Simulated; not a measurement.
Reaction (ligand exchange at the Se–C bond): `N[SiH2]C(=O)[SeH]` + H₂Se → `[SeH][SeH]` + `N[SiH2]C=O`

Calculated with an electronic-structure code (gas phase, PBE0-D4/def2-TZVP geometries, no zero-point term in ΔE). CCSD(T)/CBS is the MP2 limit (def2-TZVPP, def2-QZVPP) plus CCSD(T) − MP2 in def2-TZVPP, frozen cores. Functionals use def2-TZVPP. B3LYP here is the variant with VWN-RPA as its local correlation; programs differ in this. For Se outer-core shells are correlated without core-valence functions, which leaves a few kJ/mol of doubt a bond. Scalar relativity is left out up to krypton. One conformer a species, not always the lowest.

`N[SiH2]C(=O)[SeH]`:

Cartesian coordinates in Å:
```
N -0.053 1.211 -1.527
Si 0.051 -0.193 -0.569
C -0.083 0.115 1.332
O -0.228 1.184 1.845
Se 0.036 -1.503 2.458
H 0.713 1.865 -1.548
H -0.934 1.686 -1.633
H 1.368 -0.846 -0.768
H -1.065 -1.113 -0.896
H 0.196 -2.406 1.308
```

H₂Se:

Z-matrix (Å, degrees):
```
Se
H 1 1.467
H 1 1.467 2 91.2
```

`[SeH][SeH]`:

Cartesian coordinates in Å:
```
Se -0.792 0.966 -0.232
Se 0.565 -0.405 1.064
H 0.150 1.123 -1.353
H 0.077 -1.684 0.521
```

`N[SiH2]C=O`:

Z-matrix (Å, degrees):
```
Si
C 1 1.923
N 1 1.699 2 103.2
H 1 1.490 2 108.8 3 -121.7
H 1 1.493 2 107.7 3 123.3
O 2 1.208 1 120.6 3 -4.9
H 2 1.116 1 120.3 3 175.5
H 3 1.003 1 125.7 2 168.2
H 3 1.008 1 117.5 2 9.8
```

```
   level  ΔE (eV)
B3LYP-D4     0.21
 ωB97M-V     0.15
```

Problem. What does CCSD(T)/CBS give? (An estimate is asked.)

Solution. The calculation gave: +0.21 eV. The listed levels differ from it by 0.00, -0.06 eV.

Largest T1 diagnostic among the species: 0.014.

The D4 term adds +0.05 eV with B3LYP and +0.03 eV with PBE0; it sums over pairs of atoms, weighted by their polarisabilities, and B3LYP, whose exchange is more repulsive, gets the larger term. From PBE to PBE0 (25 % exact exchange), in def2-TZVPP and without D4, ΔE moves by −0.09 eV. In def2-TZVPP, CCSD(T) changes the Hartree–Fock value by +0.30 eV (the triples alone add +0.07 eV) and MP2 changes it by +0.35 eV.

CCSD(T)/CBS has its own doubt, a few kJ/mol and more with outer-core shells, so smaller differences from it don't rank the levels.

Wall-clock times of runs on species here (3 to 10 atoms): PBE0-D4/def2-TZVPP single point (4 runs), 0.56 to 2.8 s each on 2 to 4 threads; B97M-V/def2-TZVPP single point (3 runs), 2.3 to 10 s each on 2 threads; wB97M-V/def2-TZVPP single point (4 runs), 1.8 to 12 s each on 2 to 4 threads; PBE0-D4/def2-TZVP vibrational analysis (3 runs), 4.5 s to 1.9 min each on 2 threads; MP2/def2-QZVPP single point (3 runs), 9 to 23 s each on 2 to 4 threads; CCSD(T)/def2-TZVPP single point (4 runs), 1.4 s to 2.4 min each on 2 to 4 threads. They ran on various AMD EPYC, Arm Neoverse and Intel Xeon processors. The hosts were shared with other jobs. The program was a development build.
